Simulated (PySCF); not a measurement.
C5H6NO2 (doublet state).
Z-matrix (Å and degrees, GFN2-xTB geometry), rows numbered from 1:
```
O 
C   1  1.2886
C   2  1.5667  1  111.26
C   3  1.3345  2   94.64  1  -117.99
N   4  1.3744  3  134.47  2  -177.31
C   5  1.3680  4  123.70  3   173.35
O   6  1.1985  5  125.38  4    -0.45
C   4  1.4908  3   95.20  2     0.56
H   2  1.1070  1  116.19  3   129.50
H   3  1.0714  2  126.15  1    51.11
H   5  1.0111  4  116.98  3    -5.54
H   6  1.1048  5  111.15  4   179.67
H   8  1.0868  2  112.47  1  -132.41
H   8  1.0862  2  113.24  1    -5.58
```

The species is `O=CNC1C[C@H]([O])C=1` [radical].

Method: UKS B3LYP, pcH-1 on C H N O, non-relativistic, mean-field spin-orbit, GIAO in PySCF. One conformer (not necessarily the lowest) at the GFN2-xTB geometry, without solvent, vibrations or thermal averaging. Couplings are sensitive to structure, and on GFN2-xTB geometries they can be far from those on DFT ones.

Output of the driver script. The program numbers atoms from 0.

```
UKS, coarse grid
  cycle   1  E = -398.80829020  |g| = 9.50e-01
  cycle   2  E = -390.34844995  |g| = 3.31e+00
  cycle   3  E = -398.98106127  |g| = 6.73e-01
  cycle   4  E = -399.05776050  |g| = 6.64e-01
  cycle   5  E = -399.22520580  |g| = 2.07e-01
  cycle   6  E = -399.23601804  |g| = 1.73e-01
  cycle   7  E = -399.24821597  |g| = 5.44e-02
  cycle   8  E = -399.24946351  |g| = 2.39e-02
  cycle   9  E = -399.24973459  |g| = 7.67e-03
  cycle  10  E = -399.24977150  |g| = 3.14e-03
  cycle  11  E = -399.24978134  |g| = 1.39e-03
  cycle  12  E = -399.24978819  |g| = 8.43e-04
UKS, final grid
  cycle   1  E = -399.24981402  |g| = 8.22e-04
  cycle   2  E = -399.24981646  |g| = 1.16e-03
  cycle   3  E = -399.24981763  |g| = 5.61e-04
  cycle   4  E = -399.24981943  |g| = 5.17e-04
  cycle   5  E = -399.24982603  |g| = 3.53e-04
  cycle   6  E = -399.24982705  |g| = 2.08e-04
  cycle   7  E = -399.24982773  |g| = 1.59e-04
  cycle   8  E = -399.24982798  |g| = 6.73e-05
  cycle   9  E = -399.24982798  |g| = 1.59e-05
E = -399.24982798 Eh   <S^2> = 0.7552 (exact 0.7500)
g shifts (ppm)      1          2          3
  rmc          -284       -284       -284
  gc             -8          9         50
  oz_so         117       5111      37190
  total        -174       4837      36956
hyperfine (MHz)  atom isotope    a_iso     a_fc   dipolar eigenvalues
    0   17O     -45.47     -45.47   -228.78    113.63    115.15
    1   13C     -42.36     -42.36     -6.52      1.75      4.77
    2   13C     145.05     145.05    -19.43    -19.02     38.45
    3   13C      -2.27      -2.27     -3.22      0.17      3.05
    4   14N       1.59       1.59     -0.59     -0.40      0.99
    5   13C      -0.13      -0.13     -0.73     -0.05      0.77
    6   17O      -1.28      -1.28     -2.00      0.87      1.13
    7   13C      51.03      51.03     -9.06     -7.84     16.90
    8    1H      10.75      10.75     -6.05     -3.37      9.43
    9    1H       8.19       8.19    -10.03     -1.09     11.12
   10    1H      -1.15      -1.15     -1.57     -0.68      2.25
   11    1H      -0.18      -0.18     -0.61     -0.46      1.07
   12    1H      42.09      42.09     -4.57     -1.55      6.12
   13    1H      -6.79      -6.79     -6.26     -1.69      7.95
```

The run flagged its g tensor. What set off the flag, and which results does it touch?

The largest g shift is +0.037, past the limit of 0.03 at which the run flags a species of elements up to argon. The orbital-Zeeman/spin–orbit term is second order, a sum of spin–orbit matrix elements over excitation energies, so it grows and becomes less reliable as an excited state comes close; a shift of this size calls for a check with another method. The contact and dipolar couplings don't rest on that expansion, but they belong to the state that the SCF found, and a close-lying state with the spin in another orbital would have other couplings; no stability test was run.

The PySCF run behind this (14 atoms in its input) took 72 s on one thread of Arm Neoverse V2, with a peak memory of 0.97 GiB. The host was shared with other jobs, which can slow a run.
